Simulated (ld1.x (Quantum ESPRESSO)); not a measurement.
# phosphorus: ultrasoft pseudisation with PBE, scalar-relativistic reference atom.

ld1.x (Quantum ESPRESSO) 7.5 input, shortened:

```
&input
   title='P', zed=15., rel=1, dft='PBE', iswitch=3,
   config='[Ne] 3s2 3p2 3d-2'
 /
 &inputp
   pseudotype=3, tm=.true., lloc=-1, rcloc=1.25,
   nlcc=.false.,
   which_augfun='PSQ', rmatch_augfun_nc=.true.
 /
5
3S  1  0   2.00   0.00  1.60  1.95  0.0
3S  1  0   0.00  -1.10  1.60  1.95  0.0
3P  2  1   2.00   0.00  1.20  1.50  0.0
3P  2  1   0.00   1.70  1.20  1.50  0.0
3D  3  2  -2.00  -0.10  1.45  1.95  0.0
 &test
   configts(1)='3s2 3p2'
 /
```

All-electron outer shells of the reference configuration (PBE, scalar-relativistic, ld1.x):

| shell | level (eV) | outermost node (bohr) | outermost maximum (bohr) |
| --- | --- | --- | --- |
| 3s | -23.29 | 0.65 | 1.56 |
| 3p | -14.22 | 0.64 | 1.76 |

What the tests gave:

```json
{
  "Cutoffs needed": "10 Ry and 12 Ry (the cutoffs (Ry, on a coarse ladder) from which the occupation-weighted sum of valence levels, in a spherical-Bessel basis at the reference potential, stays within 10 and 1 mRy of its value at 400 Ry)",
  "Ghost test": "no extra level below or beside the all-electron valence levels (s, p, d, f tested) (spherical-Bessel basis up to 400 Ry, 20 bohr box)",
  "Configuration tests": "test run stopped at test 3 of 7 (negative rho)",
  "Lowest eigenvalue of the overlap operator": "0.40 (s channel)",
  "Density cutoff estimated by the generator": "248 Ry"
}
```

Generation and tests took about 0.69 s on one core of a shared server CPU.
